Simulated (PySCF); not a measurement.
Several orderings of computed values.

Species are written as SMILES; each is one conformer at its optimised geometry, gas phase, non-relativistic unless stated; the electronic structure was computed with PySCF and density fitting.

Dipoles, sizes and rotational constants follow the conformer. The torsions of the flexible species, by atom-mapped SMILES:
- `[F:1][CH:2]([F:3])[C@H:4]([Cl:5])[C:6]#[C:7][CH2:8][Cl:9]`: F1–C2–C4–Cl5 -65°
- `[CH2:1]=[N+:2]([CH3:3])[CH2:4][CH3:5]`: C1–N2–C4–C5 -92°
- `[N:1]#[C:2][c:3]1[cH:4][cH:5][n:6][c:7]([NH2:8])[cH:9]1`: H–N8–C7–N6 -165°, H–N8–C7–N6 -11°
- `[SH:1][CH2:2][n+:3]1[cH:4][cH:5][o:6][cH:7]1`: S1–C2–N3–C4 -93°, H–S1–C2–N3 87°

Question: Rank by electronic spatial extent ⟨r²⟩ about the centre of nuclear charge, lowest first (wB97X-D/def2-SVPD at GFN2-xTB geometries).
A. `C[N+](=C)CC`
B. `Cc1cnc(nn1)C#C`
C. `FC(F)[C@H](Cl)C#CCCl`
D. `C1=CC=C2NN=NC2=C1`
E. `C1CNCCN1`

Answer: A (458 bohr²), E (534 bohr²), D (943 bohr²), B (1221 bohr²), C (2350 bohr²).

Question: Rank by HOMO energy, highest first (wB97X-D/def2-SVPD at GFN2-xTB geometries).
A. `c1ccc2[nH]nnc2c1`
B. `C=[N+](C)CC`
C. `FC(F)[C@H](Cl)C#CCCl`
D. `C#Cc1ncc(C)nn1`
E. `C1CNCCN1`

Answer: E (-7.57 eV), D (-8.83 eV), A (-8.93 eV), C (-10.30 eV), B (-16.56 eV).

Give the two extremes of that set in hartree.

`C=[N+](C)CC`: -0.609 Eh; `C1CNCCN1`: -0.278 Eh.

Question: Rank by lowest singlet excitation, highest first (TDDFT wB97X-D/def2-SVPD at GFN2-xTB geometries).
A. `C1CNCCN1`
B. `C1=CC=C2NN=NC2=C1`
C. `C#CC1=NN=C(C)C=N1`
D. `C=[N+](C)CC`

Answer: D (6.94 eV), A (5.82 eV), B (5.09 eV), C (3.17 eV).

Question: Rank by static isotropic polarisability, lowest first (wB97X-D/def2-SVPD at GFN2-xTB geometries).
A. `FC(F)[C@H](Cl)C#CCCl`
B. `C1CNCCN1`
C. `CC[N+](C)=C`
D. `c1ccc2[nH]nnc2c1`

Answer: C (51.5 au), B (62.4 au), D (86.0 au), A (90.4 au).

Question: Rank by smallest rotational constant, highest first (GFN2-xTB).
A. `FC(F)[C@H](Cl)C#CCCl`
B. `N#CC1=CC(N)=NC=C1`
C. `SC[N+]1=COC=C1`
D. `C=[N+](C)CC`

Answer: D (3.146 GHz), C (1.235 GHz), B (0.917 GHz), A (0.427 GHz).

Question: Rank by dipole moment, lowest first (wB97X-D/def2-SVPD at GFN2-xTB geometries).
A. `FC(F)[C@H](Cl)C#CCCl`
B. `C#Cc1ncc(C)nn1`
C. `C1CNCCN1`
D. `C1=CC=C2NN=NC2=C1`

Answer: C (0.00 D), A (2.36 D), B (2.83 D), D (4.09 D).

The pairwise dispersion term of wB97X-D wasn't added to the energies; at a given geometry it leaves orbitals and properties as they are.

Time and hardware: 7 timed runs behind this (inputs of 13 to 16 atoms) needed 28 to 81 s of wall time each (median 45 s), on one thread of Arm Neoverse V1 or Arm Neoverse V2 (where recorded). Some hosts were shared with other jobs, which can slow a run.
